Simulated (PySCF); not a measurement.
**Checking a proposed structure**

A compound C5H7ClO3Si gives the data below (simulated from a calculation) and was assigned the structure `C[SiH2]/C=C(\Cl)C(=O)OC=O`.

13C{1H} NMR (computed): δ 159.4 (C), 150.7 (CH), 136.4 (C), 118.5 (CH), 0.9 (CH3).

1H NMR (600 MHz, computed): δ 7.55 (m, 1H), 6.59 (m, 1H), 2.37 (br s, 2H), 0.18 (s, 3H).

PySCF calculation with coordinates at the GFN2-xTB level and shielding tensors at PBE0/pcSseg-1 (GIAO); relativity neglected, gas phase, one computed conformer, averaged over atoms made equivalent by symmetry, fast rotation or ring inversion.

Scale: 1H (σref 31.72), 13C (σref 186.93) vs TMS (reference shieldings calculated alike).

Question: Compare with the shifts computed for the proposed structure, pairing carbons in order of shift.

Answer: Mapped SMILES: `[CH3:1][SiH2:2]/[CH:3]=[C:4](\[Cl:5])[C:6](=[O:7])[O:8][CH:9]=[O:10]`. Each H is labelled by its parent atom.

```json
{"atom": "C6", "computed for proposal": "160.9", "given list": "159.4", "difference": "+1.5"}
{"atom": "C9", "computed for proposal": "158.8", "given list": "150.7", "difference": "+8.1"}
{"atom": "C3", "computed for proposal": "155.1", "given list": "136.4", "difference": "+18.7"}
{"atom": "C4", "computed for proposal": "147.3", "given list": "118.5", "difference": "+28.8"}
{"atom": "C1", "computed for proposal": "-8.4", "given list": "0.9", "difference": "-9.3"}
```

The rms difference is 16.3 ppm and the largest +28.8 ppm at C4 (α carbon of a C=C–C=O unit). The carbon types in order of shift don't match either: C, CH, CH, C, CH3 for the proposal against C, CH, C, CH, CH3 in the data. The proposal doesn't fit.

Question: Which isomer fits?

Answer: SMILES C[Si](O)(O)c1occc1Cl.

- Carbon types of the structure: 2 × C, 2 × CH, 1 × CH3, leaving 2 H on heteroatoms.
- δC 159.4: substituted aromatic carbon next to the ring oxygen.
- δC 150.7: aromatic CH next to the ring oxygen.
- δC 136.4: aromatic carbon bearing chlorine.
- δC 118.5: aromatic CH.

Other isomers checked: C=C(C)[C@@H]1O[Si@H](Cl)OC1=O (rms 22.5 ppm).

This is the structure that produced the data.

OH and NH positions are those of a molecule without intermolecular hydrogen bonds; in solution they move with solvent, concentration and temperature, and exchange usually removes their couplings. Carbons that carry Cl, above all several Cl atoms, come out too deshielded, partly because spin–orbit coupling is missing. Shifts are as computed. Against solution values, carbons near 30 ppm lie about +3 ppm off and those near 130 ppm about +5 ppm; carbons on Cl a further +6 ppm. Of 1211 compounds with measured shifts, 218 miss one by over three times the rms of a fit or turn the order of signals round; such compounds aren't used in these exercises. No couplings were computed; multiplicities are counted from neighbouring protons, with m where these are inequivalent, close in shift, in a saturated or five-membered ring or joined by F or P, and br s for small geminal =CH2 splittings.

Time and hardware: 3 timed runs behind this (PBE0/pcSseg-1 NMR shielding; inputs of 17 atoms) needed 60 to 80 s of wall time each, on one thread of Arm Neoverse N1 or Arm Neoverse V1. The hosts were shared with other jobs, which can slow a run.
